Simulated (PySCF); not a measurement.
Bonds: Ni1-As2 2.311 Å, Ni1-C6 1.788 Å, Ni1-C8 1.790 Å, Ni1-C10 1.789 Å, C6-O7 1.142 Å, C8-O9 1.142 Å, C10-O11 1.142 Å. As2 carries H3, H4, H5.

Geometry: PBE0-D3(BJ)/def2-SVP; GIAO shifts from PySCF 2.14, gas phase, non-relativistic, averaged over equivalent atoms.

At B3LYP/pcSseg-1 (pcSseg-2 on Ni) (231 basis functions, 46 s wall time on 1 thread of an Arm Neoverse V2, shared host):
```csv
atoms,δ (ppm)
Ni1,-104.5
As2,195.2
H3/H4/H5,3.56
C6/C8/C10,206.8
O7/O9/O11,407.8
```

δ = σ(ref) − σ, references computed at the same level: Ni(CO)4 for ⁶¹Ni (σ = -1761.96 ppm); ⁷⁵As (σ = 1863.78 ppm) against AsH3; ¹H (σ = 31.38 ppm), ¹³C (σ = 179.24 ppm) vs TMS; H2O for ¹⁷O (σ = 334.04 ppm).

Question: Estimate the result of repeating the calculation with PBE0/pcSseg-1 (pcSseg-2 on Ni).

Answer: 
| atoms | δ at PBE0/pcSseg-1 (pcSseg-2 on Ni) | change |
| --- | --- | --- |
| Ni1 | -113.3 | -8.8 |
| As2 | 192.1 | -3.1 |
| H3/H4/H5 | 3.62 | +0.06 |
| C6/C8/C10 | 208.0 | +1.2 |
| O7/O9/O11 | 407.6 | -0.2 |

δ = σ(ref) − σ, references computed at the same level: ⁶¹Ni (σ = -1777.90 ppm) against Ni(CO)4; ⁷⁵As (σ = 1910.42 ppm) against AsH3; ¹H (σ = 31.27 ppm) and ¹³C (σ = 184.41 ppm) against TMS; ¹⁷O (σ = 334.56 ppm) against H2O.

The largest change is at Ni1 (Ni bonded to 3 C, As). Cost: 231 basis functions, 63 s wall time on 1 thread of an Arm Neoverse V2, shared host.

Relativistic effects, spin–orbit coupling among them, are left out; they matter for As and for the light atoms bonded to it. Unscaled 17O shifts of doubly bonded oxygen tend to come out too high, by tens of ppm or more. Experimental scales use liquid or dissolved standards, which lie at an offset from isolated H2O (liquid H2O: subtract about 36 ppm).
